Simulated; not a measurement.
# Nudged elastic band run: AlH₆OPSi

Input file:

```yaml
crystal:
  periodic: [false, false, false]
  atoms:
    - { symbol: O, position_ang: [-2.101562, 0.693223, -0.033865] }
    - { symbol: Al, position_ang: [-0.581568, 1.375361, -0.442896] }
    - { symbol: Si, position_ang: [1.281558, -0.200115, -0.318612] }
    - { symbol: P, position_ang: [0.838339, -2.1092, 0.83354] }
    - { symbol: H, position_ang: [-2.896101, 1.236557, -0.05494] }
    - { symbol: H, position_ang: [-0.521874, 2.921578, -0.846424] }
    - { symbol: H, position_ang: [1.714325, -0.624026, -1.686645] }
    - { symbol: H, position_ang: [2.489086, 0.412451, 0.316375] }
    - { symbol: H, position_ang: [-0.447945, -2.309833, 0.258988] }
    - { symbol: H, position_ang: [0.308943, -1.447196, 1.97748] }
basis:
  gaussian: { orbitals: "6-31G*" }
hamiltonian:
  xc: pbe0
  dispersion: d4
neb:
  order_check: false
  images: 7
  f_tol: 0.05
  max_iterations: 24
  initial_path: idpp
  final_atoms:
    - { symbol: O, position_ang: [-1.94606096, 0.95739, 0.46848123] }
    - { symbol: Al, position_ang: [-0.61814716, 1.31634536, -0.55734975] }
    - { symbol: Si, position_ang: [1.30069832, -0.16221941, -0.24228039] }
    - { symbol: P, position_ang: [0.82393018, -2.13541938, 0.78210269] }
    - { symbol: H, position_ang: [-2.74990324, 1.48537342, 0.42444907] }
    - { symbol: H, position_ang: [-0.75184874, 2.53306061, -1.58998906] }
    - { symbol: H, position_ang: [1.96050293, -0.50474141, -1.54005442] }
    - { symbol: H, position_ang: [2.35697598, 0.49710309, 0.58794394] }
    - { symbol: H, position_ang: [-0.25159061, -2.4709753, -0.08872609] }
    - { symbol: H, position_ang: [-0.04135572, -1.56711699, 1.75842378] }
```

Launched with:

```bash
$ dft run input.yaml --threads 1 --pin off --max-ram 2048MiB --backend cpu --events-out ev --progress --plain --runs-dir out
```

Output, in part (warnings, iteration lines, the closing report on the highest movable image, with atoms numbered from 0):

```
NEB end point (image 0): max|allowed force component| = 8.848e-3 eV/Å (the criterion of neb.relax_end_points is 1.000e-2)
NEB end point (image 8): max|allowed force component| = 2.471e-2 eV/Å (the criterion of neb.relax_end_points is 1.000e-2)
NEB iter   1: max|band force component| = 2.911e-1 eV/Å  barrier→ = 0.0059 eV  barrier← = 0.0057 eV  CI = image 4  Δτ_max = 0.0449 Å  (234 SCF iters)
NEB iter   2: max|band force component| = 4.667e-2 eV/Å  barrier→ = 0.0009 eV  barrier← = 0.0008 eV  CI = image 4  Δτ_max = 0.0267 Å  (186 SCF iters)
NEB iter   3: max|band force component| = 4.602e-2 eV/Å  barrier→ = 0.0007 eV  barrier← = 0.0006 eV  CI = image 3  Δτ_max = 0.0258 Å  (190 SCF iters)
NEB iter   4: max|band force component| = 1.086e-1 eV/Å  barrier→ = 0.0007 eV  barrier← = 0.0006 eV  CI = image 5  Δτ_max = 0.0213 Å  (28 SCF iters)
NEB iter   5: max|band force component| = 1.779e-2 eV/Å  barrier→ = 0.0000 eV  barrier← = -0.0001 eV  CI = image 5  Δτ_max = 0.0000 Å  (348 SCF iters)
Total energy: -25895.67235203 eV, -951.6484062200 hartree
Atom 0 at    -1.930134     0.938420     0.523399 Å, force    -0.009936    -0.012889     0.011743 eV/Å
Atom 1 at    -0.565865     1.397106    -0.407802 Å, force     0.011073     0.010419    -0.009770 eV/Å
Atom 2 at     1.250223    -0.238479    -0.402183 Å, force     0.009264    -0.003172    -0.000910 eV/Å
Atom 3 at     0.775786    -2.201330     0.640731 Å, force    -0.011014     0.004437     0.000122 eV/Å
Atom 4 at    -2.696263     1.518167     0.584274 Å, force     0.003852     0.004047    -0.004014 eV/Å
Atom 5 at    -0.598714     2.802341    -1.171015 Å, force     0.000553    -0.003309     0.001187 eV/Å
Atom 6 at     1.676819    -0.590550    -1.791989 Å, force    -0.002895     0.004113    -0.000720 eV/Å
Atom 7 at     2.471573     0.309256     0.266060 Å, force    -0.003020     0.005512    -0.000846 eV/Å
Atom 8 at    -0.472574    -2.390888    -0.016877 Å, force     0.002757    -0.003567     0.007558 eV/Å
Atom 9 at     0.172349    -1.595243     1.778403 Å, force    -0.000632    -0.005590    -0.004348 eV/Å
Dipole moment:    -0.329482     0.416316    -0.065376 e Å
```

The run converged. The band force fell under the threshold earlier too, but the program's further tests of the path sent the band on. The highest image is an end point: on this band no image between the ends rises above it.

Final band (atoms are numbered from 1 in the order of the input):

```csv
image,path coordinate (Å),energy (eV),dihedral H6–Al2–Si3–H8 (°)
0,0.00,0.000,42
1,0.18,0.000,47
2,0.36,0.000,51
3,0.53,0.000,56
4,0.71,0.000,61
5,0.89,0.000,65
6,1.07,0.000,70
7,1.25,0.000,75
8,1.43,0.000,79
```

Time of the run: 5 min on 1 thread of Intel(R) Xeon(R) Processor @ 2.50GHz (Skylake/Cascade Lake), on a shared host, peak memory 0.19 GiB.
